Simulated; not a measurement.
H2AlFSi, SMILES `F[Si][AlH2]` (charge 0, multiplicity 3).

Cartesian coordinates (Å):
SMILES: F[Si][AlH2]
```xyz
5

F      2.5111    -0.6229    -0.2900
Si     1.4977     0.5123     0.2378
Al    -0.8729     0.0923     0.0432
H     -1.3841    -1.2660    -0.5879
H     -1.7518     1.2842     0.5969
```
Charge 0, spin multiplicity 3.

Task: Give the CASSCF energy and the corrected energy for frozen-core SC-NEVPT2@CASSCF(2e,2o)/cc-pVTZ // PBE0-D3(BJ)/def2-TZVP.

Result: 
The CASSCF energy is -631.4987 Ha. The corrected energy is -631.9108 Ha.
